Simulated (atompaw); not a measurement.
PBE PAW (atompaw) dataset for C (Z = 6), non-relativistic all-electron reference.

The input file (atompaw 4.2.0.5):

```
C 6
GGA-PBE loggrid 1500 logderivrange -3 5 201
2 2 0 0 0 0
2 1 2
0 0 0
c
v
v
2
3.00 2.70 2.55 3.00
y
0.9
n
y
3.8
n
y
0.45
n
bloechl sinc
3 0 troulliermartins
PWSCFOUT
UPFDX 0.0125d0 UPFXMIN -7.d0 UPFZMESH 6.d0
END
```

Command:

```bash
atompaw < C.input > C.log
```

Resulting log (summary file):

```
Completed calculations for C (AE)

 Exchange-correlation type: GGA, Perdew-Burke-Ernzerhof

 Radial integration grid is logarithmic
 r0 =   1.2320561E-03 h =   7.3923368E-03   n =      1500 rmax =   8.0000000E+01

 Non-relativistic calculation

 AEatom converged in  28 iterations
   nz     =   6.00
   delta  =       4.707516301602E-18

 All Electron Orbital energies:
  n  l      occupancy      energy
  1  0      2.0000000E+00 -2.0084082E+01
  2  0      2.0000000E+00 -1.0098016E+00
  2  1      2.0000000E+00 -3.8870620E-01

 Total energy
   Total                    :      -75.49641756130870

 ---
 Completed calculations for C (SC)

 Exchange-correlation type: GGA, Perdew-Burke-Ernzerhof

 Radial integration grid is logarithmic
 r0 =   1.2320561E-03 h =   7.3923368E-03   n =      1500 rmax =   8.0000000E+01

 Non-relativistic calculation

 SCatom converged in   1 iterations
   nz     =   6.00
   delta  =       3.502445163941E-18

 Valence Electron Orbital energies:
  n  l      occupancy      energy
   2  0      2.0000000E+00 -1.0098016E+00
   2  1      2.0000000E+00 -3.8870620E-01

 Total energy
   Total                    :      -75.49641756111662
   Valence                  :      -17.75735836341946

 PAW parameters:
       lmax =            2
         rc =    3.0024668247244426
        irc =         1056
   rc_shape =    2.7071509336676107
    rc_vloc =    2.5516248300106272
    rc_core =    3.0024668247244426
   Vloc: Norm-conserving Troullier-Martins with l= 3;e=   0.0000E+00
   Projector type: Bloechl + Gram-Schmidt ortho.
   Sinc^2 compensation charge shape zeroed at   2.7072E+00

 Number of basis functions     5
 No.   n  nodes  l      Energy         Cp coeff         Occ
  1    2    1    0   -0.1009802E+01 -0.1321683E+00  0.2000000E+01
  2  999    2    0    0.9000000E+00 -0.6360193E+00  0.0000000E+00
  3    2    0    1   -0.3887062E+00  0.1835912E+01  0.2000000E+01
  4  999    1    1    0.3800000E+01 -0.8899785E+01  0.0000000E+00
  5  999    0    2    0.4500000E+00  0.1425325E+00  0.0000000E+00

 Eigenvalues of overlap operator (in the basis of projectors):
    1        3.41381276E-01
    2        5.77497084E-01
    3        1.24264745E+00
    4        4.40683325E+00
    5        4.35674407E+01

 Orbital leakage outside PAW augmentation regions
   orb  is_core?  %out_of_sphere
   1 0    T           0.00
   2 0    F           4.31
   2 1    F          11.57

 Summary of PAW energies
   Total valence energy     :    -17.75735837806390
   Smooth energy            :      0.26020863033915
   One center               :    -18.01756700840306
   Smooth kinetic           :      3.93490118541318
   Vloc energy              :     -1.45710308172183
   Smooth exch-corr         :     -2.42011279367149
   One-center xc            :     -7.72987203879996
```

The run took about 0.3 s on one core of a shared server CPU.
